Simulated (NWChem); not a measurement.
|  | SMILES | formula | geometry optimised at |
|---|---|---|---|
| A | [BeH][F] | BeHF | PBE-D3(BJ)/def2-SVP |
| B | C[O][AlH][Cl] | CH4AlClO | PBE0/def2-SVP |
| C | [SiH3][Te]Br | SiH3TeBr | PBE0/def2-SVP |
| D | [NH2][Ga]([F])[Cl] | GaNH2ClF | PBE0/def2-SVP |

Rank by dipole moment, lowest first, as NWChem gives it at B3LYP/def2-TZVP; def2 core potentials past Kr. Flexible species stand in one conformer each, which need not be the lowest.

A (0.78 D), B (1.09 D), C (1.88 D), D (2.99 D)
